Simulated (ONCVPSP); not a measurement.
**Logarithmic derivatives: thallium, ONCV**

```json
{
  "Element": "Tl",
  "Generator": "ONCVPSP 4.0.1",
  "Type": "optimised norm-conserving Vanderbilt (ONCV)",
  "Functional": "Wu-Cohen",
  "Relativity": "scalar-relativistic",
  "Frozen core": "[Kr] 4d10 4f14",
  "Valence charge": "21",
  "Reference configuration": "5s2 5p6 5d10 6s2 6p1",
  "Partial waves": "5s+6s: rc 1.65 bohr, ncon 3, nbas 7, qcut 7.8 1/bohr, 2 projectors; 5p+6p: rc 1.85 bohr, ncon 4, nbas 8, qcut 9.1 1/bohr, 2 projectors; 5d: rc 1.65 bohr, ncon 3, nbas 8, qcut 10.1 1/bohr, local; f scattering state at 0.12 Ha: rc 2.00 bohr, ncon 4, nbas 8, qcut 5.9 1/bohr, 3 projectors, debl 2.8 Ha",
  "Local potential": "the d channel",
  "Core correction": "polynomial model core, fcfact 0.7"
}
```

The phase is arctan(r·R′/R) of the radial function R(r), unwrapped; energies in Ha, scanned from -6 to 5 Ha. A pole is an energy at which the radial function vanishes at the test radius. The pseudo phase is shifted by a multiple of π to meet the all-electron one at the reference energy, and phase errors are pseudo minus all-electron; the curves can meet again beyond the range given. Levels narrower than the energy grid can be missing from the lists of poles. Where the grid stepped over a known ghost or core level, its pole and its step of π were put in at the level’s energy.

Question: For each channel, where are the poles, and over which energies does the pseudopotential scatter like the atom?

Answer:

| channel | radius (bohr) | reference energy (Ha) | poles, all-electron | poles, pseudo | unbroken range about the reference energy with phases within 0.05 rad | phase error 1 Ha above the reference energy (rad) |
| --- | --- | --- | --- | --- | --- | --- |
| s | 1.67 | -0.35 | -4.65, 4.90 | -4.65, 4.69 | the whole range | -0.001 |
| p | 1.88 | -0.09 | -2.63, 4.50 | -2.63, 4.49 | the whole range | +0.000 |
| d | 1.67 | -0.57 | 0.53 | 0.51 | below 2.6 | -0.002 |
| f | 2.04 | 0.12 | -4.19, 2.57 | 2.57 | above -4.2 | -0.000 |

Phases in the s channel:

```
E (Ha)  all-electron  pseudo
 -5.96         1.245   1.245
 -5.40         1.068   1.068
 -4.84        -1.342  -1.342
 -4.28        -1.710  -1.710
 -3.72        -1.795  -1.795
 -3.16        -1.857  -1.857
 -2.60        -1.923  -1.923
 -2.04        -2.012  -2.012
 -1.48        -2.152  -2.152
 -0.92        -2.408  -2.408
 -0.36        -2.919  -2.919
  0.20        -3.633  -3.634
  0.76        -4.101  -4.101
  1.32        -4.333  -4.334
  1.88        -4.460  -4.462
  2.44        -4.540  -4.543
  3.00        -4.596  -4.600
  3.56        -4.638  -4.643
  4.12        -4.672  -4.679
  4.68        -4.702  -4.712
```

Timing: the ONCVPSP run behind this needed 6.3 s of wall time on one thread (processor not recorded).
